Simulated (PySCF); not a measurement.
methyl formate (C2H4O2), singlet, geometry from GFN2-xTB; B3LYP/cc-pVDZ (PySCF).

Starting point, a job that works:

Here is a job for PySCF.
```python
from pyscf import gto, scf, dft

mol = gto.M(
    atom='''
C 
O  1 1.194675
O  1 1.321266 2 126.537563
H  1 1.103072 2 124.721700 3 -179.966284
C  3 1.425667 1 116.192271 4 179.996042
H  5 1.086531 3 106.358968 1 -178.889947
H  5 1.091496 6 110.667113 3 -119.664983
H  5 1.091504 6 110.628110 7 -120.706162
''',
    basis='cc-pvdz',
    verbose=4,
)

mf = dft.RKS(mol)
mf.xc = 'b3lyp'
mf.kernel()
```

It converges to -229.07465 Eh.

Edit:
```diff
 mf.xc = 'b3lyp'
+mf.grids.level = 0
 mf.kernel()
```

Task: What does the program do after this edit?

Result: grids.level = 0 is too coarse. The run ends without an error, but with the wrong result: -229.06800 Eh against -229.07465 Eh for the correct input (4.17 kcal/mol). Signs: electrons on the grid 32.002 in place of 32.000.

Edit:
```diff
 H  5 1.091496 6 110.667113 3 -119.664983
-H  5 1.091504 6 110.628110 7 -120.706162
+H  5 1.091504 6 1.930825 7 -120.706162
 ''',
```

Task: What happens when this is run?

Result: The angle in row 8 of the Z-matrix is in radians. The run ends without an error, but with the wrong result: -216.06154 Eh against -229.07465 Eh for the correct input (13.01 Eh). Signs: nuclear repulsion 136.36 Eh in place of 123.01 Eh.

Edit:
```diff
     basis='cc-pvdz',
+    charge=1,
 )
```

Task: Predict the outcome of the edited job.

Result: The charge was typed as 1. The program stops before any SCF cycle: `RuntimeError: Electron number 31 and spin 0 are not consistent`.

Edit:
```diff
 mf.xc = 'b3lyp'
+mf.max_cycles = 200
+mf.conv_tol = 1e-2
 mf.kernel()
```

Task: What does the program do after this edit?

Result: mf.max_cycles is no attribute (max_cycle is), and conv_tol is loose. The run ends without an error and gives nearly the same energy, 69.6 µEh from the correct input's -229.07465 Eh.

Edit:
```diff
 H  5 1.091496 6 110.667113 3 -119.664983
-H  5 1.091504 6 110.628110 7 -120.706162
+H  5 1.091504 5 110.628110 7 -120.706162
 ''',
```

Task: What happens when this is run?

Result: Row 8 names one atom for both the bond and the angle. The program stops before any SCF cycle: `numpy.linalg.LinAlgError: A singular matrix detected: slice(s) [0] are singular.`.
